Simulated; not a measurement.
Coupled-cluster diagnostics for [Al(NMe2)H3]- (C₂H₉AlN⁻).

Geometry of the singlet (PBE-D4/def2-SVPD):

```xyz
13

Al    1.265   -1.049    0.665
N    -0.097    0.186    0.163
C    -1.470   -0.215    0.078
C     0.194    1.304   -0.685
H    -2.175    0.619    0.354
H    -1.672   -1.062    0.766
H    -1.788   -0.544   -0.956
H     1.255    1.612   -0.576
H     0.018    1.104   -1.784
H    -0.443    2.200   -0.442
H     0.661   -1.927    1.926
H     2.591   -0.152    1.069
H     1.660   -2.076   -0.578
```

Correlated methods freeze 8 core orbitals.

Task: Estimate the CCSD(T) correlation energy, the shares of MP2 and (T), T1 and the reference's ⟨S²⟩ for: charge -1, singlet, own geometry in def2-TZVPD; and the rough time on 4 threads of Arm Neoverse V2 on a shared host.

Result: 
```json
{"state": "charge -1, singlet, own geometry", "basis": "def2-TZVPD", "correlation (eV)": "-20.470", "MP2 share (%)": "89.0", "(T) share (%)": "3.6", "T1": "0.011", "⟨S²⟩ (pure)": "0.00 (0.00)", "wall time": "4.8 min"}
```
Customary marks for T1 are 0.02 (closed shells), 0.045 (open shells) and about 0.05 (3d metals). T1 stays under 0.02 throughout.
